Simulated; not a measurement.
Series GeEtX3: PBE-D4/def2-SVP single points on relaxed structures, gas phase. Binding counts from free atoms in the multiplicity of their measured ground term, without zero-point energy. The structures are stationary points that may keep the symmetry of their start.

```tsv
species	atoms	state	geometry	HOMO (eV)	LUMO (eV)	gap (eV)	binding per atom (eV)	point group (within 0.1 Å)
GeEtBr3 (C2H5Br3Ge)	11	singlet	PBE-D4/def2-SVP	-6.91	-2.68	4.23	3.60	Cs
GeEt(OEt)3 (C8H20GeO3)	32	singlet	PBE-D4/def2-SVP	-5.97	-0.04	5.93	4.19	–
GeEt(NMe2)3 (C8H23GeN3)	35	singlet	r2SCAN-D4/def2-SVP	-4.23	0.46	4.69	4.04	–
```

The gap (eV) runs from 4.23 (GeEtBr3) to 5.93 (GeEt(OEt)3).

Cost: 12 of the runs behind this needed 3.4 to 92 s of wall time each (median 27 s), on 2 to 4 threads of various AMD EPYC and Arm Neoverse processors, plus one NVIDIA H100 GPU for 2 of the runs. Shared hosts and GPUs; development build.
